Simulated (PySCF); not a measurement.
Computed shifts of a molecule C5H6O, PBE/pcSseg-1 in PySCF, GIAO, gas phase, equivalent atoms averaged, in ppm (number of nuclei): ¹³C: 164.3 (1), 143.8 (1), 120.0 (1), 116.3 (1), 98.0 (1). ¹H: 7.23 (1), 6.45 (1), 6.23 (1), 6.18 (1), 6.17 (1), 5.68 (1). References: ¹³C against TMS (σ = 182.0 ppm); ¹⁷O against H2O (σ = 334.3 ppm); ¹H against TMS (σ = 31.49 ppm), references at their B3LYP-D3(BJ)/def2-TZVP geometries, non-relativistic. The structure is a stationary point at ωB97X-D3(BJ)/def2-SVP. One conformer was computed; it need not be the lowest.

Question: Which structure fits?
A) C=C[C@H]1C=CO1
B) C#CCC(C)=O
C) C#C[C@@H]1C[C@@H]1O
D) C1=COC=CC1

Answer: A, C=C[C@H]1C=CO1
